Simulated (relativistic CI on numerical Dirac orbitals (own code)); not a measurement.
Method of calculation: Dirac-Coulomb-Breit CI, orbitals from a KLI potential per configuration, model QED, unscaled Slater integrals (own radial code, finite nucleus).

The strongest absorption lines from the ground level of an ion, among the configurations computed and to levels below about 317 eV (vacuum wavelength in nm, gf): 4.5021 (7.2), 4.7108 (0.082), 4.8507 (0.078), 5.7230 (0.69).

Task: Which ion is it?
A. Cn42+
B. Cn40+
C. Cn38+
D. Mt37+

Result: B. Cn40+ has 72 electrons and the ground level 5s2 5p6 5d4 3P_0; the strongest line goes to 5s2 5p6 5d3 5f 3D°_1. The pattern of lines fixes the number of electrons, and along that sequence the line energies rise steadily with the charge (about as its square where n changes within one kind of shell, about linearly where n is kept but much faster in heavy ions where fine structure, which grows about as Z⁴, sets the gap, and irregularly where shells cross), which fixes Z. Configurations outside the model, such as inner-shell arrays, can give stronger lines. At this charge energies of transitions that change n are usually good to better than 1 %, and those within a shell (Δn = 0) to a few per cent. Terms inside the open d or f shell come out 10 to 20 % too wide with unscaled integrals.

LS names give the leading component of a level, which can be under half, so a name can repeat, a term be missing and a line seem to break the LS rules.

Timing: the run behind this needed 2.1 s of wall time on one thread of Intel Xeon Platinum 8488C (Sapphire Rapids). The host was shared with other jobs, which can slow a run.
